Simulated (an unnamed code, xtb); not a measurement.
One start, two levels: ethylmethylamine (intended: SMILES CCNC), every atom displaced at random, sigma 0.10 A.

```xyz
13

C      0.1954    -1.3388     1.2652
C      0.4455    -0.5746     0.2115
N     -0.6983     0.6829    -0.1184
C     -0.4174     1.3622    -1.2335
H     -0.7910    -1.4774     1.3554
H      0.8820    -1.9188     1.5148
H      0.2653    -0.5751     2.1558
H      1.5407    -0.0964     0.0124
H      0.3071    -1.4067    -0.7097
H     -0.4934     1.1510     0.7392
H     -1.1129     2.1234    -1.2688
H     -0.6549     0.5031    -2.2654
H      0.5318     1.5654    -1.6585
```
Charge 0, spin multiplicity 1.

With GFN2-xTB in xtb the first stationary point (minimum) lies 101.9 kcal/mol below the start; the intended bonds are there; point group C1.

### Question
What does B3LYP (VWN5)-D3(BJ)/def2-TZVP, restricted (unnamed code) give from the same start?

### Answer
The same connectivity: the first stationary point (minimum) lies 105.3 kcal/mol below the start; the intended bonds are there; point group C1.
Distances (Å): C1–C2 1.521, C1–H5 1.091, C1–H6 1.092, C1–H7 1.094, C2–N3 1.456, C2–H8 1.105, C2–H9 1.095, N3–C4 1.454, N3–H10 1.014, C4–H11 1.091, C4–H12 1.093, C4–H13 1.103; angles (°): C2–C1–H5 110.6, C2–C1–H6 110.9, C2–C1–H7 111.0, H5–C1–H6 108.7, H5–C1–H7 108.0, H6–C1–H7 107.6, C1–C2–N3 111.2, C1–C2–H8 109.7, C1–C2–H9 109.7, N3–C2–H8 112.2, N3–C2–H9 107.6, H8–C2–H9 106.2, C2–N3–C4 113.4, C2–N3–H10 109.4 (the first ones only).  Bonds are judged by distance (1.2 times the sum of covalent radii, 1.32 for bridging hydrogen, 1.5 where pieces are held stiffly; atoms across a flat four-ring of two O, N, S or halogen bridges, and doubly bridged s-block atoms, are not joined).
